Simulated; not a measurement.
Consider the formal exchange of groups at the Si–O bond: `O[SiH2]I` + `C=C(O)SC` → `CS[SiH2]I` + `C=C(O)O`.

Program: an electronic-structure code. Geometries: PBE0-D4/def2-TZVP. ΔE: electronic, gas phase. CCSD(T)/CBS is the MP2 limit (def2-TZVPP, def2-QZVPP) plus CCSD(T) − MP2 in def2-TZVPP, frozen cores. Functionals use def2-TZVPP. B3LYP here is the variant with VWN-RPA as its local correlation; programs differ in this. Elements past krypton have def2 core potentials. For I outer-core shells are correlated without core-valence functions, which leaves a few kJ/mol of doubt a bond. One conformer a species, not always the lowest.

CCSD(T)/CBS gives +42.9 kJ/mol.

(1) Another level gave +29.1 kJ/mol. Which?
A. PBE-D4/def2-TZVPP
B. B3LYP/def2-TZVPP
C. r2SCAN/def2-TZVPP
D. SCS-MP2/def2-TZVPP

Largest T1 diagnostic among the species: 0.012.

## Answers

(1) A. PBE-D4 29.1, SCS-MP2/def2-TZVPP 47.6, r2SCAN 34.0, B3LYP 40.3 kJ/mol.

In def2-TZVPP, CCSD(T) changes the Hartree–Fock value by +5.8 kJ/mol (the triples alone add +0.8 kJ/mol) and MP2 changes it by +9.2 kJ/mol.

CCSD(T)/CBS has its own doubt, a few kJ/mol and more with outer-core shells, so smaller differences from it don't rank the levels.

Wall-clock times of runs on species here (6 to 11 atoms): PBE-D4/def2-TZVPP single point (4 runs), 1.1 to 12 s each; PBE0-D4/def2-TZVP vibrational analysis (3 runs), 39 s to 2.2 min each. They ran on 2 to 4 threads of AMD EPYC or Arm Neoverse V2 (where recorded). Some hosts were shared, so the times are rough. The program was a development build.
